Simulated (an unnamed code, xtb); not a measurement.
**C4H4BrCl2F: 4 structures ranked**

4 gas-phase structures of C4H4BrCl2F, from a drawn sample of its isomers (lower ones may exist). Each was relaxed with GFN2-xTB; where two conformers were screened, the lower at r2SCAN-D4/def2-SVP//GFN2-xTB is listed:

A. `C=CC(Cl)(Cl)[C@H](F)Br`, a singlet
B. `FC[C@H](Br)C=C(Cl)Cl`, a singlet
C. `F[C@H](CCl)/C(Cl)=C/Br`, a singlet
D. `F[C@](Cl)(Br)C/C=C/Cl`, a singlet

**Question.** Which do you expect lowest at r2SCAN-D4/def2-SVP//GFN2-xTB, and how would the others follow?

**Answer.** Calculated order at r2SCAN-D4/def2-SVP//GFN2-xTB: D (0.0), C (2.0), B (8.8), A (28.8) kJ/mol. Less than 1 kcal/mol parts D and C, so the order within that pair means little. CCSD(T)/def2-SVP + ΔMP2/def2-TZVPP after further relaxation puts C lowest instead.

Energies above the lowest of each column, in kJ/mol; the last columns are at r2SCAN-D4/def2-SVP geometries:

```
structure  GFN2-xTB  HF/STO-3G  r2SCAN-D4/def2-SVP//GFN2-xTB  r2SCAN-D4/def2-SVP  CCSD(T)/def2-SVP + ΔMP2/def2-TZVPP
        D      22.5        4.8                           0.0                 0.0                                 5.0
        C      18.7        0.0                           2.0                 3.0                                 0.0
        B       0.0       36.2                           8.8                 8.7                                 5.8
        A      51.7       52.1                          28.8                27.4                                24.7
```

CCSD(T)/def2-SVP + ΔMP2/def2-TZVPP puts C lowest; GFN2-xTB picks B, r2SCAN-D4/def2-SVP//GFN2-xTB picks D, r2SCAN-D4/def2-SVP picks D. CCSD(T)/def2-SVP + ΔMP2/def2-TZVPP orders those it was run on as C (0.0), D (5.0), B (5.8), A (24.7) kJ/mol. Less than 1 kcal/mol parts D and B, so the order within that pair means little. Flexible structures stand in one conformer each, not always the lowest. ΔMP2 is the change of the MP2 energy from the smaller to the larger basis.

Over these structures GFN2-xTB departs from r2SCAN-D4/def2-SVP//GFN2-xTB by 11.0 kJ/mol on average once a common shift is removed. The r2SCAN-D4/def2-SVP//GFN2-xTB energy: about 0.81 s on a shared host (unnamed code, xtb 6.7.1).
